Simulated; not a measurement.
Reactions of CH₇AlClNSi, SMILES `[NH2][AlH][CH]([SiH3])Cl`.

Calculated with an electronic-structure code (gas phase, PBE0-D4/def2-TZVP geometries, no zero-point term in ΔE). CBS: MP2 limit from def2 TZ/QZ plus the TZ coupled-cluster correction, frozen cores. This one scheme is used for every species. Elements past krypton have def2 core potentials. For Te outer-core shells are correlated without core-valence functions, which leaves a few kJ/mol of doubt a bond. Each species was taken in one conformer, which may not be the lowest. Close contacts that the SMILES don't draw, and that count in the energies: Cl···Al 2.70 Å in `[NH2][AlH][CH2]Cl`.

```csv
reaction,MP2/CBS(def2) (kcal/mol),CCSD(T)/CBS(def2) (kcal/mol)
`[NH2][AlH][CH]([SiH3])Cl` + `[AlH2][NH][SiH3]` → `[AlH2][N]([SiH3])[SiH3]` + `[NH2][AlH][CH2]Cl`,-12.2,-12.1
`[NH2][AlH][CH]([SiH3])Cl` → `[NH2][AlH][CH2][SiH2]Cl`,-46.1,-44.4
`[NH2][AlH][CH]([SiH3])Cl` + `NC[SiH2]S` → `NC[SiH2]S[SiH3]` + `[NH2][AlH][CH2]Cl`,-15.1,-14.3
`[NH2][AlH][CH]([SiH3])Cl` + `C=C[SiH](F)F` → `F[SiH](F)/C=C\[SiH3]` + `[NH2][AlH][CH2]Cl`,3.8,3.4
`[NH2][AlH][CH]([SiH3])Cl` + H₂Te → `[SiH3]C(Cl)[TeH]` + `[NH2][AlH2]`,7.9,9.8
```

Largest T1 diagnostic: 0.012, for `F[SiH](F)/C=C\[SiH3]`.

Wall-clock times of runs on species here: PBE0-D4/def2-TZVP vibrational analysis (6 runs), 1.5 s to 3.5 min each. They ran on 2 to 4 threads of Arm Neoverse V1 or Intel Xeon 6975P-C (where recorded). Some shared hosts; development build.
